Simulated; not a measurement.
Values are calculated unless marked as measured or tabulated.
K XII, 8 electrons, occupied as [He] 2s2 2p4. Level of theory: scalar-relativistic Kohn-Sham, SCAN, spin-polarised, spherical densities, finite nucleus; open shells are filled with parallel spins first; meta-GGA in the generalised Kohn-Sham scheme; Fermi nuclear charge, rms radius 3.4349 fm (a radial shooting solver on a logarithmic mesh with Libxc functionals).

Unscreened Slater integrals over Kohn-Sham orbitals (eV). They are taken over the spin-up orbitals.

\begin{tabular}{lr}
integral & value \\ \hline
F0(2p,2p) & 76.806 \\
F2(2p,2p) & 36.360 \\
F0(2p,2s) & 71.053 \\
G1(2p,2s) & 41.186 \\
F0(2p,1s) & 105.17 \\
G1(2p,1s) & 17.544 \\
F0(2s,2s) & 67.326 \\
F0(2s,1s) & 94.519 \\
G0(2s,1s) & 8.7231 \\
F0(1s,1s) & 316.25 \\
\end{tabular}

Derived for the open shells (J is the average intra-shell exchange parameter used in DFT+U). 2p: J = F2/5 = 7.272 eV; in LS coupling 1D lies 6 F2/25 = 8.726 eV above 3P.

Run time: the run behind this needed 0.11 s (wall time) on one thread (processor not recorded).
